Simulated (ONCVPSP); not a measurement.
Scattering properties, ONCV potential for indium (In)

| Quantity | Value |
| --- | --- |
| Element | indium |
| Generator | ONCVPSP 4.0.1 |
| Type | optimised norm-conserving Vanderbilt (ONCV) |
| Functional | PW91 |
| Relativity | scalar-relativistic |
| Frozen core | [Ar] 3d10 |
| Valence charge | 21 |
| Reference configuration | 4s2 4p6 4d10 5s2 5p1 |
| Partial waves | 4s+5s: rc 1.50 bohr, ncon 4, nbas 9, qcut 7.1 1/bohr, 2 projectors; 4p+5p: rc 1.60 bohr, ncon 4, nbas 8, qcut 9.6 1/bohr, 2 projectors; 4d: rc 1.35 bohr, ncon 4, nbas 9, qcut 9.6 1/bohr, 2 projectors, debl 0.9 Ha |
| Local potential | polynomial inside 1.30 bohr (lpopt 1, dvloc0 -1 Ha) |
| Core correction | Teter function fitted to the true core (icmod 2), fcfact 0.45 |

The phase is arctan(r·R′/R) of the radial function R(r), unwrapped; energies in Ha, scanned from -6 to 5 Ha. A pole is an energy at which the radial function vanishes at the test radius. The pseudo phase is shifted by a multiple of π to meet the all-electron one at the reference energy, and phase errors are pseudo minus all-electron; the curves can meet again beyond the range given. Levels narrower than the energy grid can be missing from the lists of poles.

```json
{"channel": "s", "radius (bohr)": "1.52", "reference energy (Ha)": "-0.30", "poles, all-electron": "-4.07", "poles, pseudo": "-4.07, 4.59", "unbroken range about the reference energy with phases within 0.05 rad": "below 3.1", "phase error 1 Ha above the reference energy (rad)": "-0.013"}
{"channel": "p", "radius (bohr)": "1.62", "reference energy (Ha)": "-0.09", "poles, all-electron": "-2.54", "poles, pseudo": "-2.54", "unbroken range about the reference energy with phases within 0.05 rad": "the whole range", "phase error 1 Ha above the reference energy (rad)": "-0.000"}
{"channel": "d", "radius (bohr)": "1.37", "reference energy (Ha)": "-0.69", "poles, all-electron": "0.94", "poles, pseudo": "0.94", "unbroken range about the reference energy with phases within 0.05 rad": "the whole range", "phase error 1 Ha above the reference energy (rad)": "-0.000"}
```

Phases in the d channel:

```json
{"E (Ha)": "-5.96", "all-electron": "1.268", "pseudo": "1.268"}
{"E (Ha)": "-5.40", "all-electron": "1.242", "pseudo": "1.242"}
{"E (Ha)": "-4.84", "all-electron": "1.208", "pseudo": "1.208"}
{"E (Ha)": "-4.28", "all-electron": "1.161", "pseudo": "1.161"}
{"E (Ha)": "-3.72", "all-electron": "1.094", "pseudo": "1.094"}
{"E (Ha)": "-3.16", "all-electron": "0.987", "pseudo": "0.987"}
{"E (Ha)": "-2.60", "all-electron": "0.795", "pseudo": "0.795"}
{"E (Ha)": "-2.04", "all-electron": "0.391", "pseudo": "0.391"}
{"E (Ha)": "-1.48", "all-electron": "-0.365", "pseudo": "-0.365"}
{"E (Ha)": "-0.92", "all-electron": "-0.991", "pseudo": "-0.991"}
{"E (Ha)": "-0.36", "all-electron": "-1.290", "pseudo": "-1.290"}
{"E (Ha)": "0.20", "all-electron": "-1.446", "pseudo": "-1.446"}
{"E (Ha)": "0.76", "all-electron": "-1.545", "pseudo": "-1.545"}
{"E (Ha)": "1.32", "all-electron": "-1.619", "pseudo": "-1.619"}
{"E (Ha)": "1.88", "all-electron": "-1.683", "pseudo": "-1.683"}
{"E (Ha)": "2.44", "all-electron": "-1.747", "pseudo": "-1.747"}
{"E (Ha)": "3.00", "all-electron": "-1.819", "pseudo": "-1.819"}
{"E (Ha)": "3.56", "all-electron": "-1.911", "pseudo": "-1.911"}
{"E (Ha)": "4.12", "all-electron": "-2.047", "pseudo": "-2.046"}
{"E (Ha)": "4.68", "all-electron": "-2.277", "pseudo": "-2.276"}
```

Run time: the ONCVPSP run behind this took 4.6 s of wall time on one thread (processor not recorded).
